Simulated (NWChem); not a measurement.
Molecule: C$_{2}$H$_{6}$AlNO; SMILES of its parts C(C)#N.[AlH2][OH]

```xyz
11

Al    -0.5886    -1.5050    -0.0147
H     -1.3588    -1.5265    -1.4142
H     -1.4037    -1.6293     1.3629
O      1.0147    -2.1581    -0.0652
H      1.4357    -2.5018     0.7237
C      0.2479     3.0824    -0.0283
C     -0.0104     1.6597     0.0106
N     -0.2157     0.5271     0.0378
H      1.3271     3.2595    -0.1421
H     -0.0991     3.5512     0.9037
H     -0.2829     3.5329    -0.8794
```
Atoms are numbered in this order, from 1.

Program: NWChem. Pople sets run with spherical d functions. The geometry was optimised at PBE0/def2-SVP. Vertical excitations in the gas phase; the lowest state need not have the same character in each row.

Q: Order these by “lowest excitation, singlet (eV)”, lowest first: PBE/6-31G*, TDA; B3LYP/6-31G*, TDA; PBE0/6-31G*, TDA; CAM-B3LYP/6-31G*, TDA.

A: PBE/6-31G*, TDA (3.88), B3LYP/6-31G*, TDA (4.90), PBE0/6-31G*, TDA (5.12), CAM-B3LYP/6-31G*, TDA (5.94)
